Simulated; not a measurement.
Calculated with an electronic-structure code (gas phase, PBE0-D4/def2-TZVP geometries, no zero-point term in ΔE). CCSD(T)/CBS adds triple-zeta CCSD(T) − MP2 to the extrapolated MP2 energy (def2 sets, frozen cores). This one scheme is used for every species. DFT in def2-TZVPP. B3LYP here is the variant with VWN-RPA as its local correlation; programs differ in this. For Ge outer-core shells are correlated without core-valence functions, which leaves a few kJ/mol of doubt a bond. Scalar relativity is left out up to krypton.

Consider the formal exchange of groups at a C–F bond: `F[C](F)(F)[GeH3]` + CH₄ → `C[C](F)(F)[GeH3]` + H–F.

`F[C](F)(F)[GeH3]`:

Z-matrix (Å, degrees):
```
C
F 1 1.343
F 1 1.343 2 107.0
F 1 1.343 2 106.9 3 -114.3
Ge 1 2.008 2 111.9 3 122.8
H 5 1.530 1 107.2 2 59.8
H 5 1.530 1 107.2 2 179.9
H 5 1.530 1 107.2 2 -60.2
```

CH₄:

```xyz
5

C     0.000    0.000    0.000
H    -0.114    0.997   -0.425
H     0.860   -0.014    0.669
H     0.153   -0.722   -0.802
H    -0.899   -0.262    0.558
```

`C[C](F)(F)[GeH3]`:

```xyz
11

C     0.669   -0.203    1.285
C    -0.168   -0.639    0.119
F    -1.387   -1.066    0.581
F     0.416   -1.735   -0.464
Ge   -0.484    0.734   -1.305
H     1.661    0.097    0.944
H     0.768   -1.035    1.987
H     0.198    0.639    1.793
H     0.876    1.171   -1.869
H    -1.349    0.101   -2.400
H    -1.200    1.935   -0.672
```

H–F:

Cartesian coordinates in Å:
```
F 0.365 -0.217 0.178
H -0.365 0.217 -0.178
```

(1) Is it downhill or uphill in electronic energy at CCSD(T)/CBS, and by how much? (An estimate is asked.)

(2) What do these levels give: PBE-D4, r2SCAN-D4, ωB97X-V, ωB97M-V, PBE, B3LYP, SCS-MP2/def2-TZVPP, HF/def2-QZVPP, MP2/def2-QZVPP, HF/CBS(def2), MP2/CBS(def2), CCSD/CBS(def2)? (An estimate is asked.)

Largest T1 diagnostic among the species: 0.012.

## Answers

(1) The calculation gave: Downhill: ΔE = -10.0 kJ/mol.

(2) Computed: PBE-D4 6.1, r2SCAN-D4 11.5, ωB97X-V 7.7, ωB97M-V 6.3, PBE 10.4, B3LYP 12.8, SCS-MP2/def2-TZVPP -3.1, HF/def2-QZVPP 18.3, MP2/def2-QZVPP -13.1, HF/CBS(def2) 18.3, MP2/CBS(def2) -16.5, CCSD/CBS(def2) -9.0 kJ/mol.

From PBE to PBE0 (25 % exact exchange), in def2-TZVPP and without D4, ΔE moves by −3.5 kJ/mol. The D4 term adds −6.8 kJ/mol with B3LYP and −3.8 kJ/mol with PBE0; it sums over pairs of atoms, weighted by their polarisabilities, and B3LYP, whose exchange is more repulsive, gets the larger term. In def2-TZVPP, CCSD(T) changes the Hartree–Fock value by −20.4 kJ/mol (the triples alone add −0.9 kJ/mol) and MP2 changes it by −26.9 kJ/mol.

Wall times of runs on species here (2 to 11 atoms): PBE-D4/def2-TZVPP single point (4 runs), 0.2 to 2.8 s each; PBE0-D4/def2-TZVPP single point (4 runs), 0.15 to 3.6 s each; r2SCAN-D4/def2-TZVPP single point (4 runs), 0.5 to 6 s each; wB97X-V/def2-TZVPP single point (4 runs), 0.4 to 8.5 s each; PBE0-D4/def2-TZVP relaxation (4 runs), 0.76 to 30 s each; CCSD(T)/def2-TZVPP single point (4 runs), 0.25 s to 5.4 min each. They ran on 2 to 4 threads of Arm Neoverse V2 (where recorded). Some hosts were shared with other jobs. The program was a development build.
